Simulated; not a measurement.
Consider the homolysis of the B–C bond: `CB(Br)CF` → `C[B]Br`• + `[CH2]F`•.

Gas-phase electronic energies from the program, PBE0-D4/def2-TZVP geometries. CCSD(T)/CBS adds triple-zeta CCSD(T) − MP2 to the extrapolated MP2 energy (def2 sets, frozen cores). This one scheme is used for every species. Functionals use def2-TZVPP. Open shells (•) are unrestricted, without spin–orbit coupling. For Br outer-core shells are correlated without core-valence functions, which leaves a few kJ/mol of doubt a bond. Scalar relativity is left out up to krypton. Each species was taken in one conformer, which may not be the lowest.

`CB(Br)CF`:

Z-matrix (Å, degrees):
```
C
B 1 1.546
H 1 1.094 2 110.4
H 1 1.089 2 114.8 3 -125.4
H 1 1.099 2 107.6 3 113.9
Br 2 1.925 1 121.6 3 136.9
C 2 1.566 1 123.8 3 -44.3
F 7 1.389 2 112.8 1 0.6
H 7 1.098 2 110.4 1 121.9
H 7 1.098 2 110.7 1 -120.8
```

`C[B]Br`•:

```xyz
6

C    -0.302    0.032    0.477
B     0.285    0.616   -0.824
Br    1.481   -0.254   -2.000
H    -1.214   -0.510    0.189
H     0.359   -0.687    0.969
H    -0.608    0.803    1.188
```

`[CH2]F`•:

Cartesian coordinates in Å:
```
C 0.049 -0.137 0.011
F -1.022 0.519 0.452
H 0.959 0.043 0.568
H 0.014 -0.425 -1.031
```

Question: What is ΔE at CCSD(T)/CBS? (An estimate is asked.)

Answer: Computed: +441.9 kJ/mol.

Question: What do these levels give: ωB97X-V, B2PLYP, PBE, r2SCAN, HF/def2-TZVPP, HF/def2-QZVPP? (Estimate.)

Answer: the program gave: ωB97X-V 442.5, B2PLYP 422.7, PBE 416.9, r2SCAN 405.2, HF/def2-TZVPP 325.1, HF/def2-QZVPP 323.7 kJ/mol.

Largest T1 diagnostic among the species: 0.015.

The D4 term adds +11.9 kJ/mol with B3LYP and +6.5 kJ/mol with PBE0; it sums over pairs of atoms, weighted by their polarisabilities, and B3LYP, whose exchange is more repulsive, gets the larger term. In def2-TZVPP, CCSD(T) changes the Hartree–Fock value by +107.9 kJ/mol (the triples alone add +7.4 kJ/mol) and MP2 changes it by +121.5 kJ/mol; breaking electron pairs costs correlation energy, which Hartree–Fock lacks.

B3LYP here is the variant with VWN-RPA as its local correlation; programs differ in this.

Wall times of runs on species here (4 to 10 atoms): PBE0-D4/def2-TZVPP single point (3 runs), 0.75 to 5.5 s each on 2 to 4 threads; wB97X-V/def2-TZVPP single point (3 runs), 2.3 to 14 s each on 2 to 4 threads; MP2/def2-QZVPP single point (2 runs), 17 to 39 s each on 2 to 4 threads; PBE0-D4/def2-TZVP vibrational analysis (2 runs), 8 to 68 s each on 2 threads; PBE0-D4/def2-TZVP relaxation (3 runs), 4.9 s to 1.8 min each on 2 to 4 threads; CCSD(T)/def2-TZVPP single point (3 runs), 2.9 s to 6.3 min each on 2 to 4 threads. The processor was Arm Neoverse N1 (where recorded). Some hosts were shared with other jobs. The program was a development build.
